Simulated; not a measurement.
Species: Pd. Configuration: [Ar] 3d10 4s1 4p6 4d10 5d1 (not the ground configuration). Calculated with a radial shooting solver on a logarithmic mesh with Libxc functionals: scalar-relativistic Kohn-Sham, Wu-Cohen GGA, spin-polarised, spherical densities, finite nucleus; open shells are filled with parallel spins first (spin-orbit coupling, left out, can overturn this in heavy ions); Fermi nuclear charge, rms radius 4.5318 fm.

Radial electron density D(r) = 4 pi r^2 rho(r):

```
   r/bohr * D(r) (the largest magnitude, 73, reaches the edge; | marks zero)
 0.004756 |           *
 0.006602 |                 *
 0.009165 |                          *
  0.01272 |                                   *
  0.01766 |                                          *
  0.02432 |                                           *
  0.03376 |                                       *
  0.04687 |                                     *
  0.06506 |                                            *
  0.09032 |                                                      *
   0.1254 |                                                  *
   0.1741 |                                     *
   0.2416 |                                        *
   0.3354 |                                         *
   0.4619 |                       *
   0.6412 |           *
   0.8901 |            *
    1.236 |         *
    1.715 |   *
    2.381 |*
    3.306 *
    4.589 *
     6.37 *
    8.772 *
    12.18 *
    16.91 *
    23.47 *
```

D(r) has 5 maxima, at r = 0.0225, 0.0986, 0.297, 0.919, 9.35 bohr, and minima at 0.0443, 0.195, 0.684, 4.93 bohr, inside which lie 2.01, 11.19, 29.08, 45.03 electrons.

Time and hardware: the run behind this needed 0.24 s of wall time on one thread (processor not recorded).
